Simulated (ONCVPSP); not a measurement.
Configuration tests for Pu (Z = 94) (ONCV)

ONCVPSP 4.0.1 input, shortened (lines: element, Z, core and valence counts, functional; n l f; lmax; l rc ep ncon nbas qcut; lloc lpopt rc5 dvloc0; l nproj debl; icmod fcfact rcfact), LDA (Perdew-Wang 92), scalar-relativistic:

```
  Pu 94.00   13    3  -001012      upf
    1    0    2.00
    2    0    2.00
    2    1    6.00
    3    0    2.00
    3    1    6.00
    3    2   10.00
    4    0    2.00
    4    1    6.00
    4    2   10.00
    4    3   14.00
    5    0    2.00
    5    1    6.00
    5    2   10.00
    5    3    5.00
    6    0    2.00
    6    1    6.00
    3
    0    1.70    0.00    5   10    4.20
    1    1.70    0.00    4    9    5.70
    2    1.75    0.24    4    7    5.70
    3    1.10    0.00    4    9    9.50
    4    4    0.75    1.00
    0    3    3.10
    1    2    3.50
    2    2    1.10
    3    3    0.90
    0    0.00    0.00
```

In the d channel the program set the typed energies aside and used 0.050, 1.150 Ha. In the f channel the program set the typed energies aside and used -1.051, 0.250, 1.150 Ha.

Energies are relative to the spin-unpolarised reference configuration 5f5 6s2 6p6; without spin polarisation the order of configurations can differ from experiment.

| valence configuration | charge | ΔE all-electron (eV) | error AE − PS (meV) |
| --- | --- | --- | --- |
| 5f6 6s2 6p6 7s2 | 0 | -40.453 | -51 |
| 5f6 6s2 6p6 7s1 | +1 | -33.881 | -56 |
| 5f6 6s2 6p6 7s1.5 | +0.5 | -37.815 | -53 |

Problem. What are ΔE and the potential's error for 5f6 6s2 6p6?

Solution. ΔE = -21.905 eV all-electron; the error (AE − PS) is -63 meV.

Levels in the configuration 5f6 6s2 6p6:

| level | all-electron (eV) | pseudo (eV) |
| --- | --- | --- |
| 5f | -15.450 | -15.416 |
| 6s | -62.742 | -62.711 |
| 6p | -35.978 | -36.007 |

Note: ghosts flagged at negative energy: s at -247.5 eV, p at -245.5 eV, d at -35.9 eV, f at -257.4 eV (a further GHOST(-) flag falls on a real empty level of the atom); GHOST(+) flagged for s at 329.3 eV. A true bound ghost makes a file unfit for plane-wave use.

The ONCVPSP run behind this took 6.3 s of wall time on one thread (processor not recorded).
